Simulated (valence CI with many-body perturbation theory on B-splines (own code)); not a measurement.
## Energy levels of Rg72+

Computed by configuration interaction combined with many-body perturbation theory (CI+MBPT): three valence electrons over a frozen Dirac-Fock core [Kr], radial functions for each j: 9 s, 9 p, 10 d, 8 f, 5 g, 3 h, 1 i, with the one-electron correlation potential Σ1, the two-electron term Σ2, the three-electron term Σ3, Breit, model QED; selected CI, second order for the rest (own B-spline code, finite nucleus).

The last digits are not significant, and no measured levels were compared; by estimate large intervals hold to a few tenths of a per cent, small ones and those within an open d or f shell to about a per cent. The list stops below the first excitations out of the core. Only levels of the ground parity were solved; by the run's estimate the other parity begins above the list, which can be wrong where configurations are misplaced. The start configuration was taken from a lighter ion of the sequence.

Levels 1 to 7 of 7, with energies above the lowest level, (4d3/2^3) J=3/2. "Leading %" is the weight of the configuration and term that name the level; weights of strongly mixed levels are sums over their largest components and can fall short. In the jj column 3d3/2^4 stands for four electrons in 3d with j = 3/2.

```
No.  Configuration  Term    J  E (cm⁻¹)  Leading %  Second component             Leading jj
  1            4d3    2D  3/2         0         44       37 % 4d3 4F        4d3/2^3 (100 %)
  2            4d3    4F  5/2   1186000         77       20 % 4d3 2D  4d3/2^2 4d5/2 (100 %)
  3            4d3    4P  3/2   1215300         38       35 % 4d3 4F  4d3/2^2 4d5/2 (100 %)
  4            4d3    2H  9/2   1242100         51       40 % 4d3 2G  4d3/2^2 4d5/2 (100 %)
  5            4d3    2G  7/2   1247000         51       26 % 4d3 2F  4d3/2^2 4d5/2 (100 %)
  6            4d3    4P  1/2   1247200         55       45 % 4d3 2P  4d3/2^2 4d5/2 (100 %)
  7            4d3    2D  5/2   1385000         54       25 % 4d3 2F  4d3/2^2 4d5/2 (100 %)
```

The ionisation energy to 4d2 3F_2 of the next ion comes out as 5542.7 eV. All 7 levels together are meant to be complete up to 1995800 cm⁻¹.

The run behind this took 54 s on one thread of Arm Neoverse V1. The host was shared with other jobs.
